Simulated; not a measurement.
Compare A (`FC([SiH3])[SeH]`) with its isomer B (`FC[Se][SiH3]`).

Isolated molecules relaxed with PBE0-D4/def2-TZVP; ΔE leaves out vibrations. CCSD(T)/CBS is the MP2 limit (def2-TZVPP, def2-QZVPP) plus CCSD(T) − MP2 in def2-TZVPP, frozen cores. Functionals use def2-TZVPP. B3LYP here is the variant with VWN-RPA as its local correlation; programs differ in this. For Se outer-core shells are correlated without core-valence functions, which leaves a few kJ/mol of doubt a bond. Scalar relativity is left out up to krypton. One conformer a species, not always the lowest.

A:

Z-matrix (Å, degrees):
```
C
Si 1 1.897
Se 1 1.943 2 111.4
F 1 1.385 2 110.6 3 -125.1
H 1 1.095 2 111.4 3 115.1
H 2 1.486 1 109.7 3 174.8
H 2 1.484 1 108.4 3 54.8
H 2 1.483 1 108.3 3 -65.1
H 3 1.470 1 95.4 2 -43.2
```

B:

Z-matrix (Å, degrees):
```
C
Se 1 1.951
F 1 1.369 2 112.6
H 1 1.091 2 106.1 3 -119.2
H 1 1.090 2 109.5 3 121.1
Si 2 2.278 1 96.6 3 -73.3
H 6 1.486 2 108.8 1 -46.5
H 6 1.483 2 112.3 1 74.5
H 6 1.483 2 106.0 1 -165.6
```

Task: Which isomer does CCSD(T)/CBS put lower? Give the gap. (Estimate.)

Result: Computed: B, by 17.2 kcal/mol.

Task: Give E(B) − E(A) in kcal/mol with B2PLYP, ωB97M-V, r2SCAN-D4, PBE-D4, HF/def2-TZVPP, CCSD(T)/def2-TZVPP, B3LYP. (An estimate is asked.)

Result: The calculation gave: B2PLYP -17.3, ωB97M-V -16.7, r2SCAN-D4 -17.3, PBE-D4 -16.9, HF/def2-TZVPP -19.3, CCSD(T)/def2-TZVPP -16.8, B3LYP -17.2. None reverses the order clearly.

Largest T1 diagnostic: 0.011.

From PBE to PBE0 (25 % exact exchange), in def2-TZVPP and without D4, E(B) − E(A) moves by −0.9 kcal/mol. In def2-TZVPP, CCSD(T) changes the Hartree–Fock value by +2.6 kcal/mol (the triples alone add +0.3 kcal/mol) and MP2 changes it by +1.6 kcal/mol.

Wall-clock times of runs on species here (9 atoms): PBE-D4/def2-TZVPP single point (2 runs), 1.8 to 2.2 s each; PBE0-D4/def2-TZVPP single point (2 runs), 2.3 to 2.9 s each; r2SCAN-D4/def2-TZVPP single point (2 runs), 3 to 4.2 s each; MP2/def2-QZVPP single point (2 runs), 15 to 20 s each; PBE0-D4/def2-TZVP relaxation (2 runs), 25 to 32 s each; CCSD(T)/def2-TZVPP single point (2 runs), 82 s to 2.1 min each. They ran on 4 threads of AMD EPYC 7B13 or Arm Neoverse V1. The hosts were shared, and the program was a development build.
